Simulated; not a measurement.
The numbers below are computed, except where a source is named.
Species: Fr IV. Configuration: [Hg] 6p4.

Level of theory: scalar-relativistic Kohn-Sham, PBE, spin-polarised, spherical densities, point nucleus; open shells are filled with parallel spins first (spin-orbit coupling, left out, can overturn this in heavy ions) (a radial shooting solver on a logarithmic mesh with Libxc functionals).

Energy parts (eV):
part                       energy
total                  -660053.13
kinetic                 760607.76
electron-nucleus      -1656334.07
Hartree                 247293.17
exchange-correlation    -11619.99

Orbitals (lengths in bohr, moments of r in powers of bohr; r(max) is where P^2 peaks; r(90%) holds 90 % of the orbital's charge):
orbital  occ.  eigenvalue (eV)  r(90%)      <r^2>    r(max)
1s up       1        -101448.8  0.0272  0.0003051  0.008941
1s down     1        -101448.7  0.0272  0.0003051  0.008941
2s up       1        -18581.59  0.0969   0.004594   0.05249
2s down     1        -18581.57  0.0969   0.004594   0.05249
2p up       3        -15703.70  0.0934   0.004005   0.04426
2p down     3        -15703.65  0.0934   0.004006   0.04426
3s up       1        -4604.746   0.235    0.02945    0.1482
3s down     1        -4604.710   0.235    0.02945    0.1482
3p up       3        -3794.061   0.245    0.03102    0.1497
3p down     3        -3794.019   0.245    0.03102    0.1497
3d up       5        -3031.945   0.230    0.02575    0.1221
3d down     5        -3031.906   0.230    0.02575    0.1221
4s up       1        -1135.421   0.501     0.1382    0.3315
4s down     1        -1135.360   0.501     0.1382    0.3315
4p up       3        -870.2028   0.542     0.1597    0.3519
4p down     3        -870.1380   0.542     0.1597    0.3519
4d up       5        -583.5065   0.580     0.1764    0.3561
4d down     5        -583.4341   0.580     0.1764    0.3561
4f up       7        -272.3057   0.622     0.1863    0.3142
4f down     7        -272.2265   0.621     0.1862    0.3142
5s up       1        -249.7932    1.06     0.6279    0.7036
5s down     1        -249.6223    1.06     0.6279    0.7037
5p up       3        -171.4939    1.21     0.8061    0.7824
5p down     3        -171.3265    1.21     0.8049    0.7826
5d up       5         -85.4649    1.52      1.213    0.9064
5d down     5         -85.1464    1.51      1.202    0.9060
6s up       1         -55.2905    2.43      3.261     1.565
6s down     1         -53.8306    2.42      3.234     1.554
6p up       3         -37.5495    2.96      4.783     1.870
6p down     1         -35.8957    2.98      4.835     1.863
6d up       0         -19.8066    4.24      9.584     2.570
7s up       0         -19.3467    5.12      14.85     3.482
7s down     0         -18.6518    5.19      15.26     3.510
6d down     0         -18.5867    4.37      10.14     2.632
5f up       0         -16.9905    3.47      5.518     1.563
5f down     0         -15.7626    3.55      5.696     1.503

The highest occupied level is 6p down at -35.896 eV. Summed over all electrons, <r^2> = 49.99 bohr^2, which gives a Langevin (diamagnetic) susceptibility term of -39.6 x 10^-6 cm^3/mol. For comparison, the ionisation energy in NIST's Atomic Spectra Database is 39 eV (theoretical). In exact Kohn-Sham theory the highest level is minus the ionisation energy, but local and semilocal functionals leave it too shallow, through self-interaction and a potential that decays too fast; potentials with the right tail come closer. The density falls to 0.001 e/bohr^3 at r = 3.76 bohr. Spin moment in Bohr magnetons: 2.

Timing: the calculation behind this took 0.39 s on one thread (processor not recorded).
